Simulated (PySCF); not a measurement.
Isomers of C6H6NO2P, mass 155.014 u with the commonest isotopes. Level of theory: PBE0/pcSseg-1 in PySCF (dipole) on a GFN2-xTB geometry, gas phase. One conformer each, none proved a minimum here; rigid rotors.

Question: Order these by rotational constant C, largest first.
A. `[CH3:1][O:2][c:3]1[n:4][cH:5][cH:6][p:7][c:8]1[CH:9]=[O:10]` with C1–O2–C3–N4 0°, P7–C8–C9–O10 0°
B. `[CH3:1][O:2][C:3](=[O:4])[c:5]1[cH:6][n:7][cH:8][p:9][cH:10]1` with C1–O2–C3–O4 0°, O2–C3–C5–C6 0°
C. `[CH3:1][O:2][C:3](=[O:4])[c:5]1[cH:6][n:7][cH:8][cH:9][p:10]1` with C1–O2–C3–O4 0°, O2–C3–C5–C6 180°

Answer: A (668.8 MHz), C (629.4 MHz), B (561.6 MHz).

Question: Order these by dipole moment, largest first.
A. `[CH3:1][O:2][c:3]1[n:4][cH:5][p:6][cH:7][c:8]1[CH:9]=[O:10]` with C1–O2–C3–N4 0°, C7–C8–C9–O10 0°
B. `[CH3:1][O:2][c:3]1[n:4][cH:5][cH:6][p:7][c:8]1[CH:9]=[O:10]` with C1–O2–C3–N4 0°, P7–C8–C9–O10 0°
C. `[CH3:1][O:2][C:3](=[O:4])[c:5]1[cH:6][n:7][cH:8][cH:9][p:10]1` with C1–O2–C3–O4 0°, O2–C3–C5–C6 180°
D. `[CH3:1][O:2][C:3](=[O:4])[c:5]1[cH:6][cH:7][p:8][cH:9][n:10]1` with C1–O2–C3–O4 0°, O2–C3–C5–C6 180°
E. `[CH3:1][O:2][C:3](=[O:4])[c:5]1[cH:6][n:7][cH:8][p:9][cH:10]1` with C1–O2–C3–O4 0°, O2–C3–C5–C6 0°

Answer: B (4.06 D), A (3.57 D), C (2.83 D), E (1.78 D), D (0.21 D).

Question: Order these by rotational constant B, smallest first.
A. `[CH3:1][O:2][C:3](=[O:4])[c:5]1[cH:6][n:7][cH:8][cH:9][p:10]1` with C1–O2–C3–O4 0°, O2–C3–C5–C6 180°
B. `[CH3:1][O:2][c:3]1[n:4][cH:5][p:6][cH:7][c:8]1[CH:9]=[O:10]` with C1–O2–C3–N4 0°, C7–C8–C9–O10 0°
C. `[CH3:1][O:2][C:3](=[O:4])[c:5]1[cH:6][n:7][cH:8][p:9][cH:10]1` with C1–O2–C3–O4 0°, O2–C3–C5–C6 0°
D. `[CH3:1][O:2][c:3]1[n:4][cH:5][cH:6][p:7][c:8]1[CH:9]=[O:10]` with C1–O2–C3–N4 0°, P7–C8–C9–O10 0°
E. `[CH3:1][O:2][C:3](=[O:4])[c:5]1[cH:6][cH:7][p:8][cH:9][n:10]1` with C1–O2–C3–O4 0°, O2–C3–C5–C6 180°

Answer: E (656.5 MHz), C (690.5 MHz), A (821.8 MHz), D (1150 MHz), B (1183 MHz).

| SMILES | point group | Ia (u·Å²) | Ib (u·Å²) | Ic (u·Å²) | κ | μa (D) | μb (D) | μc (D) |
| --- | --- | --- | --- | --- | --- | --- | --- | --- |
| COC(=O)c1cncpc1 | near Cs | 171.13 | 731.93 | 899.88 | -0.89 | 1.58 | 0.83 | 0.00 |
| COC(=O)c1cnccp1 | Cs | 191.18 | 614.99 | 802.99 | -0.81 | 0.35 | 2.80 | 0.00 |
| COC(=O)c1ccpcn1 | Cs | 150.84 | 769.78 | 917.45 | -0.92 | 0.14 | 0.15 | 0.00 |
| COc1nccpc1C=O | Cs | 319.24 | 439.55 | 755.61 | 0.05 | 3.41 | 2.20 | 0.00 |
| COc1ncpcc1C=O | Cs | 376.44 | 427.30 | 800.57 | 0.55 | 1.83 | 3.07 | 0.01 |

Run times: 5 timed runs behind this (PBE0/pcSseg-1 NMR shielding; inputs of 16 atoms) took 35 s to 2.1 min of wall time each (median 1.8 min), on one thread of Arm Neoverse N1 or Arm Neoverse V1 (where recorded). Some hosts were shared, so the times are rough.
